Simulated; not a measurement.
Exchange energies: the exact (Fock) value of the Kohn-Sham orbitals and density-functional approximations, as 100 (|E| - |E exact|)/|E exact|, negative where the magnitude is too small. Species: Li2+ 1s1; Si3+ [Ne] 3s1; Lr2+ [Rn] 5f14 7s1; B2+ [He] 2s1; As10+ [Ar] 3d5. Calculated with a radial shooting solver on a logarithmic mesh with Libxc functionals: non-relativistic Kohn-Sham, LDA (Slater exchange, Perdew-Wang correlation), spin-polarised, spherical densities, point nucleus. Every spin shell is full or empty, so the densities are truly spherical. Functionals are evaluated on that one density, not self-consistently.

functional            Li2+      Si3+      Lr2+       B2+     As10+
exact (hartree)  -0.921401  -19.4366  -519.379  -3.19714  -74.0739
LDA                 -14.18     -8.41     -3.35    -13.34     -6.29
PBE                  -1.98     -0.55     -0.30     -1.25     -0.58
PBEsol               -6.25     -3.64     -1.58     -5.58     -2.89
PW86                 -0.22     +0.58     -0.44     +0.50     -0.02
OPTX                 -0.53     +0.02     +2.23     -0.12     +0.65
AM05                -10.96     -7.25     -3.19    -10.40     -5.65
G96                  -0.32     +0.13     +0.51     -0.08     +0.20
EV93                 +3.84     +1.53     -0.54     +4.47     +0.22
APBE                 -0.43     +0.63     +0.23     +0.32     +0.32
TPSS                 +0.06     +0.30     -0.46     +0.38     -0.12
revTPSS              +0.05     -0.35     -0.85     +0.26     -0.83
SCAN                 +0.06     +0.31     +0.01     -0.06     +0.20
r2SCAN               +0.06     +0.08     -0.22     -0.10     -0.09
Tao-Mo               +0.08     -0.04     -0.79     +0.52     -0.65
TASK                 +0.06     -2.76     -1.62     -1.40     -2.49

Run times: 5 timed runs behind this took 0.09 to 0.52 s of wall time each (median 0.17 s), on one thread (processor not recorded).
